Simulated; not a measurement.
Consider the cleavage of the Si–Si bond: `[AlH2][SiH2][SiH2][SiH3]` + `OCF` → `FCO[SiH3]` + `[AlH2][SiH2][SiH3]`.

Gas-phase electronic energies from the program, PBE0-D4/def2-TZVP geometries. CCSD(T)/CBS is the MP2 limit (def2-TZVPP, def2-QZVPP) plus CCSD(T) − MP2 in def2-TZVPP, frozen cores. One conformer a species, not always the lowest. Close contacts that the SMILES don't draw, and that count in the energies: H···Al 2.01 Å in `[AlH2][SiH2][SiH2][SiH3]`.

`[AlH2][SiH2][SiH2][SiH3]`:

```xyz
13

Al   -0.441    1.919   -0.349
Si   -0.897    0.351    1.500
Si   -0.427   -1.600    0.302
Si    1.305   -0.675   -0.962
H    -1.483    1.910   -1.549
H     0.649    3.065   -0.213
H     0.072    0.417    2.632
H    -2.276    0.327    2.063
H     0.009   -2.837    1.005
H    -1.523   -1.934   -0.649
H     0.798    0.712   -1.365
H     2.517   -0.381   -0.155
H     1.699   -1.276   -2.262
```

`OCF`:

```xyz
6

O    -0.209    0.178   -1.047
C     0.223    0.085    0.250
F     0.388   -1.233    0.626
H    -1.120   -0.125   -1.100
H    -0.481    0.524    0.967
H     1.198    0.571    0.304
```

`FCO[SiH3]`:

Z-matrix (Å, degrees):
```
C
O 1 1.369
F 1 1.378 2 110.6
H 1 1.098 2 111.9 3 118.7
H 1 1.092 2 108.7 3 -117.9
Si 2 1.660 1 124.0 3 -63.6
H 6 1.480 2 105.6 1 -159.4
H 6 1.482 2 111.6 1 80.8
H 6 1.488 2 109.0 1 -40.2
```

`[AlH2][SiH2][SiH3]`:

Cartesian coordinates in Å:
```
Al -0.667 -1.271 -1.694
Si -0.478 -0.587 0.647
Si 0.829 1.352 0.798
H -1.834 -0.696 -2.605
H 0.413 -2.245 -2.333
H 0.174 -1.633 1.489
H -1.806 -0.279 1.253
H 0.985 1.812 2.204
H 2.182 1.097 0.231
H 0.201 2.448 0.009
```

```tsv
species	HF/def2-QZVPP energy (Eh)
`[AlH2][SiH2][SiH2][SiH3]`	-1113.99706
`OCF`	-214.01466
`FCO[SiH3]`	-504.16951
`[AlH2][SiH2][SiH3]`	-823.88538
```

Problem. Work out ΔE.

Solution. ΔE = (-504.16951) + (-823.88538) − (-1113.99706) − (-214.01466) = -0.04317 Eh = -113.3 kJ/mol. CCSD(T)/CBS gives -61.8 kJ/mol.

Largest T1 diagnostic among the species: 0.014.

From PBE to PBE0 (25 % exact exchange), in def2-TZVPP and without D4, ΔE moves by −7.0 kJ/mol. In def2-TZVPP, CCSD(T) changes the Hartree–Fock value by +47.8 kJ/mol (the triples alone add +7.2 kJ/mol) and MP2 changes it by +42.4 kJ/mol.

Wall times of runs on species here (6 to 13 atoms): PBE0-D4/def2-TZVPP single point (4 runs), 0.9 to 5.5 s each; MP2/def2-QZVPP single point (4 runs), 4.3 to 34 s each; PBE0-D4/def2-TZVP relaxation (4 runs), 6.5 to 45 s each; CCSD(T)/def2-TZVPP single point (4 runs), 7.5 s to 2.7 min each; PBE0-D4/def2-TZVP vibrational analysis (4 runs), 24 s to 4 min each. They ran on 2 to 4 threads of Arm Neoverse V1 or Intel Xeon Platinum 8488C (where recorded). Some hosts were shared with other jobs. The program was a development build.
